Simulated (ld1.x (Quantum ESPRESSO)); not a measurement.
Pseudopotential generation for bismuth: ultrasoft, LDA (PZ), scalar-relativistic.

Input for ld1.x (Quantum ESPRESSO) 7.5:

```
&input
   title='Bi', zed=83., rel=1, dft='PZ', iswitch=3,
   config='[Xe] 4f14 5d10 6s2 6p2 6d-2',
   nld=3, rlderiv=2.50, eminld=-4.0, emaxld=5.0, deld=0.02
 /
 &inputp
   pseudotype=3, tm=.true., lloc=-1, rcloc=1.40,
   nlcc=.false.,
   file_pseudopw='Bi.UPF', file_wfcaegen='ae.wfc', file_wfcncgen='nc.wfc', file_beta='beta', file_chi='chi', file_wfcusgen='us.wfc'
 /
5
6S  1  0   2.00   0.00  1.40  1.55  0.0
6S  1  0   0.00  -0.80  1.40  1.55  0.0
6P  2  1   2.00   0.00  1.95  2.30  0.0
6P  2  1   0.00   2.90  1.95  2.30  0.0
6D  3  2  -2.00   0.40  2.00  2.30  0.0
 &test
   configts(1)='6s2 6p2'
 /
```

Command:

```bash
ld1.x < Bi.in > Bi.out
```

The program printed (shortened: banner, matrices, multipoles, cross overlaps and the repeated all-electron block are left out):

```
[... start of the log left out ...]
      Wfc   6S  rcut= 1.393  Using Troullier-Martins method
      Wfc-us  6S rcutus= 1.539  Estimated cut-off energy=    50.02 Ry

      Wfc   6S  rcut= 1.393  Using Troullier-Martins method
      Wfc-us  6S rcutus= 1.539  Estimated cut-off energy=    17.50 Ry

      Wfc   6P  rcut= 1.927  Using Troullier-Martins method
      Wfc-us  6P rcutus= 2.296  Estimated cut-off energy=    14.10 Ry

      Wfc   6P  rcut= 1.927  Using Troullier-Martins method
      Wfc-us  6P rcutus= 2.296  Estimated cut-off energy=    23.31 Ry

      Wfc   6D  rcut= 1.976  Using Troullier-Martins method
      Wfc-us  6D rcutus= 2.296  Estimated cut-off energy=    19.50 Ry

       Warning: n=1, l=0 expected 0 nodes, found 1
       Setting wfc to zero for this iteration
       (This warning will only be printed once per wavefunction)

       Zero norm: self consistency problem; state:  1 (l=  0, j=0.0)

     ------------------- End of pseudopotential generation -------------------

     Computing logarithmic derivative in   2.49036
       Zero norm: self consistency problem; state:  1 (l=  0, j=0.0)

       Warning: n=2, l=1 expected 0 nodes, found 1
       Setting wfc to zero for this iteration
       (This warning will only be printed once per wavefunction)

 %%%%%%%%%%%%%%%%%%%%%%%%%%%%%%%%%%%%%%%%%%%%%%%%%%%%%%%%%%%%%%%%%%%%%%%%%%%%%%
     Error in routine chargeps (1):
     negative rho
 %%%%%%%%%%%%%%%%%%%%%%%%%%%%%%%%%%%%%%%%%%%%%%%%%%%%%%%%%%%%%%%%%%%%%%%%%%%%%%

     stopping ...
```

The run stopped because the pseudo-density turned negative during the self-consistent test, most likely because a state had been found with a wrong node count and its wave set to zero before.

The run took about 1.2 s on one core of a shared server CPU.
